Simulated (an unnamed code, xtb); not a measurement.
One start relaxed at several levels (xtb for GFN2-xTB, else the unnamed code in def2-TZVP; the unnamed code runs restricted): B2Cl4, start arrangement: two intended bridges, folded.

```xyz
6

B     -0.0776    -0.9291    -0.7011
B      0.6121     0.5330     0.8379
Cl    -0.6524    -2.1475    -1.9836
Cl     1.1869     1.7514     2.1203
Cl     0.1791     1.0307    -1.0595
Cl    -1.2482    -0.2384     0.7860
```
Charge 0, spin multiplicity 1.

The start has about C2v symmetry, which a relaxation tends to keep; saddle points are then followed down their imaginary modes, and whether a run stops on one can hang on numerical noise. Bonds are judged by distance (1.2 times the sum of covalent radii, 1.32 for bridging hydrogen, 1.5 where pieces are held stiffly; atoms across a flat four-ring of two O, N, S or halogen bridges, and doubly bridged s-block atoms, are not joined).

| level | first stationary point | lowering from it (kcal/mol) | final structure | point group | B–B bonds (Å) | B–Cl bonds (Å) | lowest mode (cm⁻¹) | rough cost (core-s, shared machine) |
|---|---|---|---|---|---|---|---|---|
| GFN2-xTB | first-order saddle, 292i cm⁻¹ | 28.1 | three-dimensional, 5 bonds (2 B with 3 neighbours, 4 Cl with 1 neighbour) ClB(Cl)B(Cl)Cl | D2 | 1.703 | 1.721 | 11 | - |
| B3LYP (VWN5)-D3(BJ) | saddle of order 2, 406i, 136i cm⁻¹ | 42.9 | three-dimensional, 5 bonds (2 B with 3 neighbours, 4 Cl with 1 neighbour) ClB(Cl)B(Cl)Cl | ? | ? | ? | 26 | 700 |

At GFN2-xTB the twist about the B–B bond is very soft and was still drifting when the relaxation met its threshold, so the D2 label describes where that run stopped and need not be the symmetry of the exact minimum.

### Question
Estimate the withheld B3LYP (VWN5)-D3(BJ) entries.

### Answer

- B3LYP (VWN5)-D3(BJ), point group: D2d
- B3LYP (VWN5)-D3(BJ), B–B bonds (Å): 1.679
- B3LYP (VWN5)-D3(BJ), B–Cl bonds (Å): 1.750
